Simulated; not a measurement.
Consider the cleavage of the Si–Al bond: `[AlH2][SiH2][O][AlH][SiH3]` + `N=C(F)F` → `FC(F)=N[SiH3]` + `[AlH2][O][SiH2][AlH2]`.

Computed with an electronic-structure code on PBE0-D4/def2-TZVP structures; ΔE is electronic, products minus reactants. CCSD(T)/CBS is the MP2 limit (def2-TZVPP, def2-QZVPP) plus CCSD(T) − MP2 in def2-TZVPP, frozen cores. Each species was taken in one conformer, which may not be the lowest. Close contacts that the SMILES don't draw, and that count in the energies: H···Al 1.82 Å in `[AlH2][SiH2][O][AlH][SiH3]`.

`[AlH2][SiH2][O][AlH][SiH3]`:

```xyz
13

Al    1.242   -0.810   -0.223
Si   -1.075   -1.661   -0.251
O    -1.739   -0.364   -1.022
Al   -0.703    1.023   -1.076
Si    0.285    1.378    1.195
H     2.767   -1.234   -0.217
H     0.920    0.310   -1.491
H    -1.236   -2.904   -1.059
H    -1.714   -1.913    1.073
H    -0.933    2.230   -2.063
H    -0.389    0.995    2.464
H     1.104    2.599    1.435
H     1.472    0.350    1.235
```

`N=C(F)F`:

Cartesian coordinates in Å:
```
N 0.185 -0.276 -0.932
C -0.243 -0.032 0.201
F -1.421 -0.404 0.619
F 0.359 0.618 1.179
H 1.120 0.094 -1.068
```

`FC(F)=N[SiH3]`:

```xyz
8

F    -0.334    0.307    2.702
C    -0.284    0.430    1.397
F    -0.752    1.632    1.102
N     0.128   -0.432    0.631
Si    0.272   -0.458   -1.097
H     1.702   -0.684   -1.412
H    -0.541   -1.596   -1.585
H    -0.191    0.800   -1.738
```

`[AlH2][O][SiH2][AlH2]`:

```xyz
10

Al    1.306   -1.629    1.445
O     0.197   -0.922    0.400
Si   -0.881   -0.243   -0.625
Al   -0.467    2.169   -0.928
H     2.658   -2.172    0.836
H     0.937   -1.703    2.979
H    -2.267   -0.477   -0.112
H    -0.825   -0.953   -1.942
H    -1.386    3.041   -1.891
H     0.729    2.889   -0.161
```

| species | CCSD/def2-SVP energy (Eh) |
| --- | --- |
| `[AlH2][SiH2][O][AlH][SiH3]` | -1141.48073 |
| `N=C(F)F` | -292.19479 |
| `FC(F)=N[SiH3]` | -582.33333 |
| `[AlH2][O][SiH2][AlH2]` | -851.34497 |

**Question.** Work out ΔE.

**Answer.** ΔE = (-582.33333) + (-851.34497) − (-1141.48073) − (-292.19479) = -0.00278 Eh = -0.08 eV. CCSD(T)/CBS gives +0.11 eV.

Largest T1 diagnostic among the species: 0.015.

The D4 term adds +0.17 eV with B3LYP and +0.09 eV with PBE0; it sums over pairs of atoms, weighted by their polarisabilities, and B3LYP, whose exchange is more repulsive, gets the larger term. At CCSD(T), def2-SVP lies −0.09 eV from the extrapolated value and def2-TZVPP −0.01 eV.

B3LYP here is the variant with VWN-RPA as its local correlation; programs differ in this.

Wall times of runs on species here (5 to 13 atoms): PBE0-D4/def2-TZVPP single point (4 runs), 1.9 to 7 s each; CCSD(T)/def2-SVP single point (4 runs), 1.8 to 7 s each; MP2/def2-QZVPP single point (4 runs), 11 to 42 s each; PBE0-D4/def2-TZVP relaxation (4 runs), 26 to 71 s each; PBE0-D4/def2-TZVP vibrational analysis (4 runs), 53 s to 5 min each; CCSD(T)/def2-TZVPP single point (4 runs), 29 s to 15 min each. They ran on 2 to 4 threads of various Arm Neoverse processors (where recorded). Some hosts were shared with other jobs. The program was a development build.
